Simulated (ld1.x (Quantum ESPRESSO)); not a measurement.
## PBE PAW dataset for Br (Z = 35), scalar-relativistic all-electron reference.

* Element: bromine
* Generator: ld1.x (Quantum ESPRESSO) 7.5
* Type: PAW
* Functional: PBE
* Relativity: scalar-relativistic
* Frozen core: [Ar]
* Valence charge: 17
* Reference configuration: 3d10 4s1.75 4p5.25
* Partial waves: 4s (bound): rcut 1.00, rcutus 1.25 bohr; 4s channel at -0.4 Ry: rcut 1.00, rcutus 1.25 bohr; 4p (bound): rcut 1.05, rcutus 1.30 bohr; 4p channel at -0.25 Ry: rcut 1.05, rcutus 1.30 bohr; 3d (bound): rcut 0.75, rcutus 0.85 bohr; 3d channel at -4.3 Ry: rcut 0.75, rcutus 0.85 bohr
* Local potential: all-electron potential smoothed inside 0.70 bohr (lloc = -1)
* Core correction: Bessel-smoothed model core, default radius (core density twice the valence density)
* Augmentation charge: BESSEL, radius 0.85 bohr

All-electron outer shells of the reference configuration (PBE, scalar-relativistic, ld1.x):

| shell | level (eV) | outermost node (bohr) | outermost maximum (bohr) |
| --- | --- | --- | --- |
| 3s | -238.48 | 0.23 | 0.48 |
| 3p | -173.89 | 0.21 | 0.48 |
| 3d | -67.11 | – | 0.43 |
| 4s | -20.34 | 0.67 | 1.41 |
| 4p | -8.01 | 0.70 | 1.66 |

**Question.** Is a potential produced?

**Answer.** No. ld1.x (Quantum ESPRESSO) 7.5 stopped with "compute_chi: chi too large beyond r_c": the function χ = (ε − T − V_loc)φ does not vanish beyond the cutoff radius.

Cost: the run behind this lasted 0.09 s of wall time on one thread (processor not recorded).
